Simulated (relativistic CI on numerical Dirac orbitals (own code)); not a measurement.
## Inner-shell lines of Pa⁶¹⁺

Computed by Dirac-Coulomb-Breit CI, orbitals from a KLI potential per configuration, a model potential for QED, unscaled Slater integrals (own radial code, finite nucleus).

Configurations in the expansion (outside the closed core 1s2 2p6 3s2 3p6 3d10): 2s2.4s2, 2s.4s2.4p, 2s.4s2.5p, 2s.4s.4p.5p, 2s2.4s.4p, 2s.4s.4p2. Levels of other configurations are missing.

The table holds the strongest lines. The upper levels have an inner-shell vacancy. Auger decay, open to those above the ionisation limit, is not computed, and radiative decays to configurations outside the model are missing too. Absolute energies can be off by a few tenths of a per cent, so close lines can change order. LS names give the leading component, which can be well under half, for lower levels too. Brackets number the levels in order of energy.

| E (eV) | Upper | Lower | A (s⁻¹) | gA (s⁻¹) |
| --- | --- | --- | --- | --- |
| 20566.0 | 2s.4s.4p2 5P_2 [12] | 2s2.4s.4p 3P°_2 [4] | 1.45e+14 | 7.25e+14 |
| 20571.2 | 2s.4s.4p2 5P_1 [8] | 2s2.4s.4p 3P°_1 [3] | 2.99e+14 | 8.96e+14 |
| 20574.0 | 2s.4s2.4p 3P°_1 [6] | 2s2.4s2 1S_0 [1] | 3.20e+14 | 9.61e+14 |
| 20574.1 | 2s.4s.4p2 3P_1 [13] | 2s2.4s.4p 3P°_2 [4] | 2.86e+14 | 8.59e+14 |
| 20576.4 | 2s.4s.4p2 1P_1 [17] | 2s2.4s.4p 1P°_1 [5] | 2.74e+14 | 8.21e+14 |
| 20579.6 | 2s.4s.4p2 3D_3 [14] | 2s2.4s.4p 3P°_2 [4] | 3.05e+14 | 2.13e+15 |
| 20581.0 | 2s.4s.4p2 1D_2 [19] | 2s2.4s.4p 1P°_1 [5] | 2.73e+14 | 1.36e+15 |
| 20582.6 | 2s.4s.4p2 5P_1 [8] | 2s2.4s.4p 3P°_0 [2] | 1.57e+14 | 4.72e+14 |
| 20584.3 | 2s.4s.4p2 3P_0 [9] | 2s2.4s.4p 3P°_1 [3] | 4.82e+14 | 4.82e+14 |
| 20588.0 | 2s.4s.4p2 3D_2 [15] | 2s2.4s.4p 3P°_2 [4] | 1.61e+14 | 8.06e+14 |
| 20875.9 | 2s.4s.4p2 3P_1 [13] | 2s2.4s.4p 3P°_0 [2] | 2.83e+14 | 8.48e+14 |
| 20878.3 | 2s.4s.4p2 5P_3 [20] | 2s2.4s.4p 3P°_2 [4] | 1.10e+14 | 7.68e+14 |
| 20878.5 | 2s.4s.4p2 3D_2 [15] | 2s2.4s.4p 3P°_1 [3] | 3.61e+14 | 1.80e+15 |
| 20882.4 | 2s.4s2.4p 1P°_1 [11] | 2s2.4s2 1S_0 [1] | 3.77e+14 | 1.13e+15 |
| 20886.8 | 2s.4s.4p2 1P_1 [23] | 2s2.4s.4p 1P°_1 [5] | 4.91e+14 | 1.47e+15 |
| 20887.4 | 2s.4s.4p2 3P_2 [21] | 2s2.4s.4p 3P°_2 [4] | 4.66e+14 | 2.33e+15 |
| 20891.4 | 2s.4s.4p2 3P_0 [16] | 2s2.4s.4p 3P°_1 [3] | 3.54e+14 | 3.54e+14 |
| 20891.7 | 2s.4s.4p2 1P_1 [17] | 2s2.4s.4p 3P°_1 [3] | 2.75e+14 | 8.24e+14 |
| 20905.0 | 2s.4s.4p2 3S_1 [22] | 2s2.4s.4p 3P°_2 [4] | 2.37e+14 | 7.10e+14 |
| 22268.5 | 2s.4s.4p.5p 3D_2 [30] | 2s2.4s.4p 3P°_1 [3] | 1.37e+14 | 6.85e+14 |
| 22279.9 | 2s.4s.4p.5p 3D_3 [45] | 2s2.4s.4p 3P°_2 [4] | 1.39e+14 | 9.76e+14 |
| 22280.4 | 2s.4s.4p.5p 3D_1 [32] | 2s2.4s.4p 3P°_1 [3] | 1.28e+14 | 3.83e+14 |
| 22281.5 | 2s.4s2.5p 3P°_1 [26] | 2s2.4s2 1S_0 [1] | 1.43e+14 | 4.29e+14 |
| 22286.1 | 2s.4s.4p.5p 3D_2 [51] | 2s2.4s.4p 1P°_1 [5] | 1.33e+14 | 6.63e+14 |
| 22286.8 | 2s.4s.4p.5p 3P_1 [46] | 2s2.4s.4p 3P°_2 [4] | 1.31e+14 | 3.93e+14 |
| 22288.6 | 2s.4s.4p.5p 3D_2 [47] | 2s2.4s.4p 3P°_2 [4] | 8.09e+13 | 4.05e+14 |
| 22417.3 | 2s.4s.4p.5p 3D_2 [39] | 2s2.4s.4p 3P°_1 [3] | 1.07e+14 | 5.37e+14 |
| 22418.1 | 2s.4s.4p.5p 3D_1 [40] | 2s2.4s.4p 3P°_1 [3] | 1.52e+14 | 4.56e+14 |
| 22419.3 | 2s.4s.4p.5p 3D_1 [37] | 2s2.4s.4p 3P°_0 [2] | 1.68e+14 | 5.03e+14 |
| 22421.8 | 2s.4s.4p.5p 3P_2 [53] | 2s2.4s.4p 3P°_2 [4] | 8.52e+13 | 4.26e+14 |
| 22423.7 | 2s.4s.4p.5p 3D_3 [54] | 2s2.4s.4p 3P°_2 [4] | 1.32e+14 | 9.22e+14 |
| 22423.7 | 2s.4s.4p.5p 3D_2 [60] | 2s2.4s.4p 1P°_1 [5] | 1.02e+14 | 5.12e+14 |
| 22425.7 | 2s.4s2.5p 1P°_1 [34] | 2s2.4s2 1S_0 [1] | 1.76e+14 | 5.29e+14 |
| 22426.3 | 2s.4s.4p.5p 3P_1 [55] | 2s2.4s.4p 3P°_2 [4] | 1.68e+14 | 5.05e+14 |
| 22432.4 | 2s.4s.4p.5p 3P_2 [57] | 2s2.4s.4p 3P°_2 [4] | 8.51e+13 | 4.26e+14 |

The calculation behind this took 0.26 s on one thread (processor not recorded).
